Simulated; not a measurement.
Conformers of C2H6Cl2SSi2, SMILES `C=C[SiH](Cl)S[SiH2]Cl`, each relaxed with PBE0-D4/def2-TZVP. CBS adds the triple-zeta coupled-cluster correction to the MP2 limit.

Not all of them had a frequency check.

Conformer A:

```xyz
13

C    -1.131    0.586    1.598
C    -1.037    0.861    0.301
Si   -1.123   -0.410   -1.036
Cl   -1.633   -2.224   -0.226
S     0.721   -0.543   -2.110
Si    2.131   -0.206   -0.557
Cl    2.022   -1.606    0.937
H    -1.065    1.364    2.354
H    -1.276   -0.428    1.957
H    -0.884    1.893   -0.010
H    -2.129   -0.087   -2.072
H     1.949    1.118    0.072
H     3.454   -0.320   -1.208
```

Conformer B:

```xyz
13

C     0.784   -1.907    0.356
C    -0.046   -1.299   -0.486
Si    0.394    0.183   -1.494
Cl    2.354    0.683   -1.132
S    -0.907    1.824   -1.071
Si   -0.897    1.733    1.053
Cl   -2.335    0.460    1.781
H     0.476   -2.769    0.940
H     1.805   -1.565    0.497
H    -1.064   -1.672   -0.584
H     0.250   -0.034   -2.950
H     0.413    1.268    1.557
H    -1.228    3.091    1.533
```

Task: Which is lowest in electronic energy at CCSD(T)/CBS (frozen core, def2 sets), and by how much? (Best estimate.)

Result: Computed: B; A lies 1.6 kJ/mol higher. Gaps under about 2 kJ/mol don't settle the order.

Task: Give the energies relative to B (kJ/mol) with PBE0/def2-TZVPP, B3LYP/def2-TZVPP, HF/def2-TZVPP, MP2/def2-TZVPP, CCSD/def2-TZVPP, CCSD(T)/def2-TZVPP, SCS-MP2/def2-QZVPP. (Estimate.)

Result: the program gave:
```json
{"level": "PBE0/def2-TZVPP", "A": "2.6"}
{"level": "B3LYP/def2-TZVPP", "A": "2.7"}
{"level": "HF/def2-TZVPP", "A": "2.8"}
{"level": "MP2/def2-TZVPP", "A": "1.5"}
{"level": "CCSD/def2-TZVPP", "A": "2.0"}
{"level": "CCSD(T)/def2-TZVPP", "A": "1.8"}
{"level": "SCS-MP2/def2-QZVPP", "A": "1.7"}
```

B3LYP here is the variant with VWN-RPA as its local correlation; programs differ in this.

Wall times of runs on species here (13 atoms): PBE0-D4/def2-TZVPP single point (2 runs), 2 to 3.3 s each; MP2/def2-QZVPP single point (2 runs), 5.5 to 6.5 s each; CCSD(T)/def2-TZVPP single point (2 runs), 9 to 13 s each; PBE0-D4/def2-TZVP relaxation (2 runs), 25 to 27 s each. They ran on one NVIDIA H100 GPU, with 2 threads of AMD EPYC 7R13. The hosts and some GPUs were shared, so the times are rough. The program was a development build.
